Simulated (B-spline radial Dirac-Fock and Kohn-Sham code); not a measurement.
Photoemission from U at Ga Kα (9251.7 eV), detector at θ = 54.7°, φ = 0°

System: neutral uranium, [Rn] 5f3 6d1 7s2. The computed values come from a B-spline atomic structure program: Dirac-Hartree-Slater photoionisation with a Latter tail; cross sections with all multipoles, angular parameters from the dipole term and its interference with E2. Thresholds are tabulated edges, those marked * orbital energies of the model. For linearly polarised light dσ/dΩ = σ/(4π) [1 + β P₂(cos θ) + (δ + γ cos²θ) sin θ cos φ], with θ from the polarisation vector and φ the angle between the beam and the projection of the electron momentum on the plane normal to the polarisation. The dipole factor is 1 + βP₂ and the non-dipole term is the rest of the bracket. Open shells are filled statistically over j.

```
subshell  threshold (eV)   σ (kb)     β      γ       δ  dipole factor  non-dipole term  dσ/dΩ (kb/sr)
      3s          5548.0     5.92  1.81   0.51  -0.006          1.002           +0.134          0.535
   3p1/2          5182.0     8.76  1.56   0.02  -0.002          1.001           +0.004          0.701
   3p3/2          4303.0     17.1  1.65  -0.04   0.025          1.001           +0.010           1.38
   3d3/2          3728.0     13.8  1.32   0.70   0.135          1.001           +0.301           1.43
   3d5/2          3552.0     17.7  1.24   0.83   0.134          1.001           +0.337           1.89
      4s          1439.0     1.87  1.84  -0.01  -0.007          1.002           -0.009          0.148
   4p1/2          1271.0     2.40  1.67   0.12  -0.009          1.001           +0.024          0.196
   4p3/2          1043.0     4.35  1.76   0.18   0.024          1.002           +0.069          0.371
   4d3/2           778.3     2.93  1.39   1.02   0.111          1.001           +0.367          0.319
   4d5/2           736.2     3.75  1.24   1.08   0.121          1.001           +0.393          0.416
   4f5/2           388.2    0.568  0.86   1.52   0.347          1.001           +0.697         0.0767
   4f7/2           377.4    0.683  0.82   1.52   0.360          1.001           +0.707         0.0928
      5s           321.0    0.496  1.84  -0.08  -0.007          1.002           -0.027         0.0384
   5p1/2           257.0    0.586  1.68   0.17  -0.009          1.001           +0.038         0.0485
   5p3/2           192.0     1.03  1.78   0.24   0.024          1.002           +0.085         0.0888
   5d3/2           102.8    0.564  1.40   1.07   0.106          1.001           +0.378         0.0619
   5d5/2           94.20    0.713  1.24   1.12   0.119          1.001           +0.403         0.0796
   5f5/2           8.23*   0.0119  0.85   1.52   0.342          1.001           +0.693        0.00161
   5f7/2           7.24*   0.0140  0.81   1.51   0.355          1.001           +0.703        0.00189
      6s          51.67*    0.103  1.84  -0.09  -0.007          1.002           -0.030        0.00797
   6p1/2          33.53*    0.104  1.69   0.18  -0.010          1.001           +0.041        0.00862
   6p3/2          23.99*    0.167  1.78   0.25   0.023          1.002           +0.088         0.0145
   6d3/2           4.31*  0.00410  1.40   1.08   0.105          1.001           +0.379       0.000450
   6d5/2           3.72*  0.00467  1.24   1.13   0.119          1.001           +0.404       0.000523
      7s           5.54*   0.0105  1.84  -0.09  -0.007          1.002           -0.031       0.000814
```
